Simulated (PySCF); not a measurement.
Field gradients from PBE0/pcSseg-1 densities (PySCF, non-relativistic) at PBE0-D3(BJ)/def2-SVP geometries, isolated species, one conformer each; χzz is the principal value of largest magnitude, with Q(14N) = 0.02044 b, Q(11B) = 0.04059 b. A larger basis could move these couplings by a tenth or more.

Problem. Rank these 14N sites by the size of the quadrupole coupling, smallest first.
A. The boron-bound nitrogen of `CCBN`
B. N3 (amide nitrogen) in `[NH2:1][BH:2][NH:3][CH:4]=[O:5]`
C. The nitrogen bonded to B and 2 H of `CB(C)N`
D. The primary amine nitrogen of `CC(C)(C)[SiH2]CN`

Solution. B (2.741 MHz), A (2.922 MHz), C (3.149 MHz), D (5.541 MHz).

Problem. These 11B couplings (χzz in MHz, η) are listed in rising order: (3.271, 0.33); (3.797, 0.13); (4.148, 0.16). Assign them to: the three-coordinate boron of `BN(C)C`; the three-coordinate boron of `CCBN`; the three-coordinate boron of `NBNC=O`.

Solution. 3.271 MHz, η 0.33: the three-coordinate boron of `NBNC=O`; 3.797 MHz, η 0.13: the three-coordinate boron of `BN(C)C`; 4.148 MHz, η 0.16: the three-coordinate boron of `CCBN`.

All sites together:

```tsv
nucleus	site	Vzz (au)	η	χzz (MHz)
14N	the boron-bound nitrogen of CCBN	-0.608	0.73	-2.922
14N	the primary amine nitrogen of CC(C)(C)[SiH2]CN	-1.154	0.17	-5.541
14N	the nitrogen bonded to B and 2 H of CB(C)N	-0.656	0.66	-3.149
14N	N3 (amide nitrogen) in [NH2:1][BH:2][NH:3][CH:4]=[O:5]	-0.571	0.75	-2.741
11B	the three-coordinate boron of BN(C)C	0.398	0.13	3.797
11B	the three-coordinate boron of CCBN	0.435	0.16	4.148
11B	the three-coordinate boron of NBNC=O	0.343	0.33	3.271
```

Time and hardware: 5 timed runs behind this (PBE0/pcSseg-1 NMR shielding; inputs of 10 to 22 atoms) needed 5.4 to 62 s of wall time each (median 15 s), on one thread of various Arm Neoverse and Intel Xeon processors (where recorded). Some hosts were shared with other jobs.
